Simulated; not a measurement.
Reactions of CH3FTe (`FC[TeH]`).

Isolated molecules relaxed with PBE0-D4/def2-TZVP; ΔE leaves out vibrations. CCSD(T)/CBS is the MP2 limit (def2-TZVPP, def2-QZVPP) plus CCSD(T) − MP2 in def2-TZVPP, frozen cores. This one scheme is used for every species. Elements past krypton have def2 core potentials. For Sb, Te outer-core shells are correlated without core-valence functions, which leaves a few kJ/mol of doubt a bond. Each species was taken in one conformer, which may not be the lowest.

Order these by ΔE at CCSD(T)/CBS, lowest first. (Estimate.)
A. `FC[TeH]` + disilane → `[SiH3][SiH2][TeH]` + fluoromethane
B. `FC[TeH]` + stibine → `[SbH2][TeH]` + fluoromethane
C. `FC[TeH]` + `O[SiH2]F` → `FCO[SiH2]F` + H₂Te
D. `FC[TeH]` + `O=CC(F)BF` → `O=CC(F)[TeH]` + `FBCF`

B (-1.27 eV), A (-1.07 eV), D (-0.06 eV), C (+0.18 eV).

Largest T1 diagnostic: 0.015, for `O=CC(F)BF`.

Wall times of runs on species here: PBE0-D4/def2-TZVP vibrational analysis (11 runs), 1.5 s to 3.1 min each. They ran on 2 to 4 threads of various Arm Neoverse and Intel Xeon processors (where recorded). Some shared hosts; development build.
